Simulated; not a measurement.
All-electron atom: Eu3+ in [Kr] 4d10 4f6 5s1 5p6 5d1 (not the ground configuration). Calculated with a radial shooting solver on a logarithmic mesh with Libxc functionals: scalar-relativistic Kohn-Sham, PBE, spin-polarised, spherical densities, finite nucleus; open shells are filled with parallel spins first (spin-orbit coupling, left out, can overturn this in heavy ions); Fermi nuclear charge, rms radius 5.1115 fm.

Local quantities along the radius. ELF = 1/(1 + alpha^2) is the electron localisation function; alpha = (tau - tau_W)/tau_unif compares the Pauli kinetic energy density with that of the uniform gas (summed over spins). tau is taken from the large components.

```
   r/bohr * ELF (the largest magnitude, 0.999, reaches the edge; | marks zero)
 0.001066 |                                                      *
 0.001421 |                                                      *
 0.001896 |                                                      *
 0.002528 |                                                      *
 0.003372 |                                                      *
 0.004498 |                                                      *
 0.005999 |                                                      *
 0.008001 |                                                      *
  0.01067 |                                                     *
  0.01423 |                                                   *
  0.01898 |                                          *
  0.02532 |                        *
  0.03377 |                 *
  0.04504 |                          *
  0.06008 |                                       *
  0.07949 |                                      *
    0.106 |                      *
   0.1414 |                    *
   0.1886 |                                     *
   0.2515 |                                     *
   0.3355 |             *
   0.4475 |                          *
   0.5968 |                                        *
    0.796 |                           *
    1.062 |                *
    1.416 |                              *
    1.889 |                               *
    2.519 |            *
     3.36 | *
    4.481 *
    5.977 *
```

On this mesh the ELF has minima near r = 0.034, 0.12, 0.34, 1.1 bohr, which separate the shells, and maxima near 0.069 (0.74), 0.22 (0.75), 0.60 (0.74), 1.6 (0.62).

Self-consistent cycle (total energy in hartree, residual of the potential): 1: -10830.53975, 1e+01; 2: -10838.42296, 5e+00; 3: -10840.28409, 7e-01; 4: -10840.23134, 8e-01; 5: -10840.32108, 6e-02; 6: -10840.32535, 2e-03; 7: -10840.32534, 3e-03; 8: -10840.32535, 9e-04; 9: -10840.32535, 3e-04; 10: -10840.32535, 7e-05; 11: -10840.32535, 8e-06; 12: -10840.32535, 7e-06; 13: -10840.32535, 1e-07; 14: -10840.32535, 2e-08; 15: -10840.32535, 5e-09.

The calculation behind this took 0.23 s of wall time on one thread (processor not recorded).
